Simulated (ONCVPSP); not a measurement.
# revPBE ONCV dataset for plutonium, scalar-relativistic all-electron reference.

```
Element                 : Pu (Z = 94)
Generator               : ONCVPSP 4.0.1
Type                    : optimised norm-conserving Vanderbilt (ONCV)
Functional              : revPBE
Relativity              : scalar-relativistic
Frozen core             : [Rn]
Valence charge          : 8
Reference configuration : 5f6 (charge +2)
Partial waves           : s scattering state at 0.11 Ha: rc 1.85 bohr, ncon 4, nbas 7, qcut 4.3 1/bohr, 2 projectors, debl 3.4 Ha; p scattering state at 0.2 Ha: rc 2.30 bohr, ncon 4, nbas 8, qcut 3.6 1/bohr, 2 projectors, debl 3.1 Ha; d scattering state at 0.15 Ha: rc 1.60 bohr, ncon 3, nbas 6, qcut 5.2 1/bohr, 1 projector; 5f: rc 1.60 bohr, ncon 4, nbas 9, qcut 10.7 1/bohr, 1 projector
Local potential         : polynomial inside 1.30 bohr (lpopt 5, dvloc0 -1 Ha)
Core correction         : none
```

All-electron outer shells of the reference configuration (revPBE, scalar-relativistic, ld1.x):

```
shell  level (eV)  outermost node (bohr)  outermost maximum (bohr)
   7s      -14.53                   1.68                      3.18
   6d      -13.06                   1.03                      2.27
   7p       -9.79                   2.11                      4.13
```

Question: Is a potential produced?

Answer: No. ONCVPSP 4.0.1 stopped with "optimize: ERROR ps0norm > uunorm, code will stop": the continuity conditions at rc already need more norm inside rc than the all-electron wave has, so norm conservation cannot be met. It happened in the s channel.

Run time: the ONCVPSP run behind this lasted 0.44 s of wall time on one thread (processor not recorded). Launch command: `oncvpsp.x < Pu.dat > Pu.out`.
